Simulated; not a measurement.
**ClH4OSi2+: structure from calculated spectroscopic constants**

These gas-phase data were calculated for one isomer of ClH4OSi2+ at B3LYP-D3(BJ)/def2-SVP (harmonic, unscaled wavenumbers; equilibrium rotational constants with average atomic masses):

```
rotational constants            : 6.682, 1.802, 1.445 GHz
all wavenumbers above 1500 cm⁻¹ : 2369, 2347, 2317, 2302
```

Candidates:

(1) `[SiH2+]O[SiH2]Cl`, a singlet
(2) `Cl[Si@@H]1[OH+][SiH2]1`, a singlet

**Question.** Which candidate do the data belong to?

**Answer.** Candidate (1). No mode falls between 3300 and 4000 cm⁻¹, where the O–H stretch of (2) would stand.

The same quantities for all candidates:

```tsv
	rotational constants (GHz)	wavenumbers above 1500 cm⁻¹	E above the lowest, B3LYP-D3(BJ)/def2-SVP (kcal/mol)
(1)	6.682, 1.802, 1.445	2369, 2347, 2317, 2302	0.0
(2)	8.181, 1.829, 1.754	3691, 2327, 2314, 2284	16.4
```

Harmonic stretches to hydrogen usually lie a few per cent above observed fundamentals. Each candidate is one conformer. Programs: an electronic-structure code.

Cost: 4 timed runs behind this (inputs of 8 atoms) needed 23 s to 3.9 min of wall time each, on one thread of AMD EPYC (Zen 3). Launch command: `dft run input.yaml --threads 1 --pin off --max-ram 2610MiB --events-out events.jsonl --progress --plain --runs-dir runs`. The hosts were shared with other jobs. The program was a development build.
